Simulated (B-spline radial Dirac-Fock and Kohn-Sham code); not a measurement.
# Characteristic X-ray lines: Md⁷⁷⁺

System: the Md⁷⁷⁺ ion, [Ar] 3d6.

Level of theory: relaxed Dirac-Fock hole states (ΔSCF) with Breit and QED corrections and a finite nucleus; a radial atomic solver. A line energy is the difference of two single-hole energies; the list is a selection of electric-dipole transitions between resolved j subshells. Correlation energy is missing from these numbers.

```
 line  energy (eV)  wavelength (Å)
 K-M3     140782.6        0.088068
 K-M2     139202.2        0.089068
 K-L3     124368.1        0.099691
 K-L2     118223.1         0.10487
L1-M3      23470.3         0.52826
L1-M2      21889.8         0.56640
L2-M1      20590.8         0.60213
L3-M1      14445.9         0.85827
```

Values without a named source are computed, but for edge energies of neutral atoms, which are taken from tables.
